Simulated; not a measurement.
Results of a calculation; reference values are marked as such.
Ag+, 46 electrons, occupied as [Kr] 4d10. Code: a radial shooting solver on a logarithmic mesh with Libxc functionals. Model: Dirac Kohn-Sham, XLYP, spin-unpolarised, spherical densities, point nucleus.

Normalised radial functions P(r) = r R(r) (large component), r in bohr:

```
   r/bohr * 3d3/2, o 4d3/2 (the largest magnitude, 1.73, reaches the edge; | marks zero, & curves that meet)
 0.001597                             &
  0.00183                             &
 0.002096                             &
 0.002402                             &
  0.00273                             &
 0.003128                             &
 0.003583                             &
 0.004105                             &
 0.004703                             &
 0.005345                             &
 0.006124                             &
 0.007016                             &
 0.008039                             &
 0.009136                             &
  0.01047                             &
  0.01199                             &
  0.01374                             &
  0.01574                             &
  0.01789                             &
   0.0205                             &
  0.02348                             &
   0.0269                             o*
  0.03058                             o*
  0.03503                             o*
  0.04014                             |o*
  0.04598                             |o*
  0.05268                             |o *
  0.05987                             |o  *
   0.0686                             | o  *
  0.07859                             | o    *
  0.09004                             |  o     *
   0.1023                             |   o      *
   0.1172                             |   o         *
   0.1343                             |    o           *
   0.1539                             |     o            *
   0.1763                             |      o              *
   0.2004                             |      o                *
   0.2296                             |      o                  *
    0.263                             |      o                   *
   0.3013                             |     o                    *
   0.3425                             |   o                    *
   0.3924                             | o                    *
   0.4496                            o|                   *
    0.515                         o   |               *
   0.5901                      o      |           *
   0.6707                   o         |        *
   0.7684                 o           |     *
   0.8803               o             |  *
    1.009               o             | *
    1.146               o             |*
    1.313                o            *
    1.505                 o           *
    1.724                   o         *
    1.975                     o       *
    2.245                       o     *
    2.572                        o    *
    2.946                         o   *
    3.375                           o *
    3.836                           o *
    4.395                            o*
    5.035                            o*
```

3d3/2: eigenvalue -370.13 eV, 0 radial nodes, <r> = 0.344 bohr, 90 % of the charge inside 0.545 bohr. 4d3/2: eigenvalue -15.962 eV, 1 radial node at r = 0.429 bohr, <r> = 1.38 bohr, 90 % of the charge inside 2.23 bohr.

Timing: the run behind this needed 0.12 s of wall time on one thread (processor not recorded).
